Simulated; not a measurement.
Family: M6O4(OH)4(carboxylate)12 resist clusters. All species are isolated molecules in the gas phase. Each species was relaxed from one start; no search for lower structures was made at this level. Multiplicities of some members were assumed. In the def2 sets, heavy atoms carry core potentials.

Computed with PBE-D3(BJ)/def2-SVP.

```json
[
 {"species": "Zr, acetate", "LUMO (eV)": "-1.86", "vertical electron affinity (Delta-SCF) (eV)": "–", "vertical ionisation energy (Delta-SCF) (eV)": "7.36"},
 {"species": "Zr, trifluoroacetate (Zr6O4(OH)4(CF3CO2)12)", "LUMO (eV)": "-4.02", "vertical electron affinity (Delta-SCF) (eV)": "2.67", "vertical ionisation energy (Delta-SCF) (eV)": "9.26"},
 {"species": "Hf, acetate", "LUMO (eV)": "-1.73", "vertical electron affinity (Delta-SCF) (eV)": "–", "vertical ionisation energy (Delta-SCF) (eV)": "7.36"},
 {"species": "Hf, acrylate", "LUMO (eV)": "-2.59", "vertical electron affinity (Delta-SCF) (eV)": "1.47", "vertical ionisation energy (Delta-SCF) (eV)": "7.31"}
]
```
